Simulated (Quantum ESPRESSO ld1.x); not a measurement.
At6+, configuration [Xe] 4f14 5d10 6s1. Calculated with ld1.x of Quantum ESPRESSO 7.5: Dirac Kohn-Sham, LDA (Slater exchange, VWN5 correlation), spin-unpolarised, spherical densities, point nucleus.

Unscreened Slater integrals over Kohn-Sham orbitals (cm^-1). Large and small components are both included.

\begin{tabular}{lr}
integral & value \\ \hline
F0(6s1/2,6s1/2) & 113980 \\
F0(6s1/2,5d5/2) & 132070 \\
G2(6s1/2,5d5/2) & 27742 \\
F0(6s1/2,5d3/2) & 132890 \\
G2(6s1/2,5d3/2) & 25459 \\
F0(6s1/2,5p3/2) & 136900 \\
G1(6s1/2,5p3/2) & 13643 \\
F0(6s1/2,5p1/2) & 138930 \\
G1(6s1/2,5p1/2) & 10842 \\
F0(5d5/2,5d5/2) & 178300 \\
F2(5d5/2,5d5/2) & 94516 \\
F4(5d5/2,5d5/2) & 63868 \\
F0(5d5/2,5d3/2) & 180860 \\
F2(5d5/2,5d3/2) & 95741 \\
G2(5d5/2,5d3/2) & 95550 \\
G4(5d5/2,5d3/2) & 64583 \\
F0(5d5/2,5p3/2) & 193810 \\
F2(5d5/2,5p3/2) & 100610 \\
G1(5d5/2,5p3/2) & 125120 \\
G3(5d5/2,5p3/2) & 78443 \\
F0(5d5/2,5p1/2) & 200360 \\
G3(5d5/2,5p1/2) & 72263 \\
F0(5d3/2,5d3/2) & 183560 \\
F2(5d3/2,5d3/2) & 97210 \\
F0(5d3/2,5p3/2) & 197300 \\
F2(5d3/2,5p3/2) & 103330 \\
G1(5d3/2,5p3/2) & 130030 \\
G3(5d3/2,5p3/2) & 81556 \\
F0(5d3/2,5p1/2) & 204350 \\
G1(5d3/2,5p1/2) & 122210 \\
F0(5p3/2,5p3/2) & 215290 \\
F2(5p3/2,5p3/2) & 116200 \\
F0(5p3/2,5p1/2) & 225110 \\
G2(5p3/2,5p1/2) & 116850 \\
F0(5p1/2,5p1/2) & 237070 \\
\end{tabular}

Timing: the run behind this took 1.9 s of wall time on one thread (processor not recorded).
